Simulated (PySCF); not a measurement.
**Substituent effects on chemical shifts**

Parent skeleton `[CH2:1]=[CH:2][CH:3]=[CH:4][CH3:5]`; one hydrogen on atom 1 is replaced by X. Hydrogens on one atom are averaged.

Calculated, not measured (PySCF 2.14): shielding tensors at PBE0/pcSseg-1 (GIAO), geometry: GFN2-xTB. No solvent model, averaged over atoms made equivalent by symmetry, fast rotation or ring inversion, single conformer, relativity neglected.

Chemical shifts δ = σref − σ; ¹³C, ¹H against TMS, all at this level.

Parent (X = H): C1 121.4, C2 145.7, C3 140.3, C4 139.2, C5 22.5, H(C1) 5.30, H(C2) 6.53, H(C3) 6.35, H(C4) 5.97 ppm. Effects are Δδ = δ(X) − δ(H), positive for deshielding.

**Question.** Give Δδ (ppm) for X = CH=NMe, Cl, CH2F, C(S)CH3, OCOCH3, OC2H5.

**Answer.** 
```csv
X,SMILES,C1,C2,C3,C4,C5,H(C1),H(C2),H(C3),H(C4)
CH=NMe,C\C=C/C=C\C=N/C,-1.1,-9.0,-10.9,+3.9,-5.8,+0.75,+0.45,+0.83,+0.18
Cl,C/C=C/C=C\Cl,+7.5,-8.0,-7.6,+3.0,+0.5,+0.62,-0.18,+0.61,+0.10
CH2F,C/C=C\C=C\CF,+14.6,-16.2,-4.9,-3.5,-5.6,+0.34,+0.60,-0.09,-0.19
C(S)CH3,C/C=C/C=C\C(C)=S,+8.3,+7.0,-1.6,+25.6,+1.5,+1.50,+0.16,+3.54,+0.92
OCOCH3,C/C=C/C=C\OC(C)=O,+18.0,-26.5,-8.8,-1.7,+0.3,+2.23,-0.90,+0.51,-0.06
OC2H5,C/C=C/C=C/OCC,+35.7,-36.3,-5.6,-8.6,-0.1,+1.49,-1.15,-0.27,-0.29
```

**Question.** Which position responds most, and to which substituents?

**Answer.** C2: from -36.3 ppm with OC2H5 to +7.0 ppm with C(S)CH3.

Time and hardware: 7 timed runs behind this (PBE0/pcSseg-1 NMR shielding; inputs of 13 to 20 atoms) took 10 s to 1.8 min of wall time each (median 36 s), on one thread of Arm Neoverse V1 or Intel Xeon at 2.5 GHz (where recorded). Some hosts were shared with other jobs, which can slow a run.
